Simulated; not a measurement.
Results at the PBE0-D4/def2-TZVP geometry: HOMO energy (PBE/def2-TZVPP) -5.90 eV; size of the dipole moment (ωB97M-V/def2-TZVPP) 1.72 D; HOMO energy (PBE0/def2-TZVPP) -7.27 eV.

Each molecule was computed in one conformer, which needn't be the lowest.

Task: Which molecule gave them?
A. `[CH3][AlH][C](=N)O`
B. `[SiH3][O][Al]([Cl])[GaH2]`
C. `C1[SiH2][AlH][SiH2]1`
D. `C#C[CH](Cl)[SnH3]`

Result: A. The others give `[SiH3][O][Al]([Cl])[GaH2]`: -6.56, 1.17, -7.61; `C#C[CH](Cl)[SnH3]`: -6.20, 1.73, -7.33; `C1[SiH2][AlH][SiH2]1`: -5.54, 0.79, -6.48.

Wall times of runs on species here: PBE0-D4/def2-TZVP vibrational analysis (2 runs), 2.4 to 4.3 min each. They ran on 2 to 4 threads of Arm Neoverse V1 or Intel Xeon 6975P-C. Shared hosts; development build.
